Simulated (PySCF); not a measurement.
Task: Give a GFN2-xTB geometry of `C#CC1=C(F)C=CS1(=O)=O`.

Result: 
```xyz
13
C6H3FO2S angstrom
C      3.1721    0.2608    0.1808
C      1.9702    0.2773    0.1027
C      0.5892    0.2323    0.0184
C     -0.3342    1.1921   -0.1210
F     -0.0691    2.5011   -0.2135
C     -1.7246    0.7775   -0.1746
C     -1.9273   -0.5300   -0.0814
S     -0.3266   -1.3472    0.0884
O     -0.1963   -1.9486    1.3810
O     -0.0378   -2.1466   -1.0637
H      4.2193    0.2673    0.2469
H     -2.4872    1.5334   -0.2844
H     -2.8521   -1.0690   -0.0973
```

Any rigid rotation of these coordinates is as good. Atoms count from 1 in this order. The C–S distances run from 1.805 Å (C7–S8, drawn single) to 1.827 Å (C3–S8, drawn single), a spread of 0.022 Å. S8 (sulfonyl sulfur) has angles from 92.8° to 118.3°. The C–C distances run from 1.204 Å (C1≡C2, drawn triple) to 1.452 Å (C4–C6, drawn single), a spread of 0.248 Å. The 5-membered ring C3–C4–C6–C7–S8 has internal angles of 92.8° to 117.4° (sum 540°, against 540° for a flat polygon); it is planar, 0.00 Å rms from its mean plane, widest ring torsion 0°.

Bonds between heavy atoms (Å): C1≡C2 1.204, C2–C3 1.384, C3=C4 1.339, C4–F5 1.339, C4–C6 1.452, C6=C7 1.326, C7–S8 1.805, S8=O9 1.432, S8=O10 1.432, C3–S8 1.827.

Computed geometry: GFN2-xTB, gas phase.

Point group: Cs (tolerance 0.08 Å). No GFN2-xTB frequencies stand behind this structure, so it isn't proved a minimum.

Run time: the PBE0/pcSseg-1 NMR shielding run behind this (13 atoms in its input) took 36 s (wall time) on one thread of Arm Neoverse V2, with a peak memory of 0.87 GiB. The host was shared with other jobs, which can slow a run.
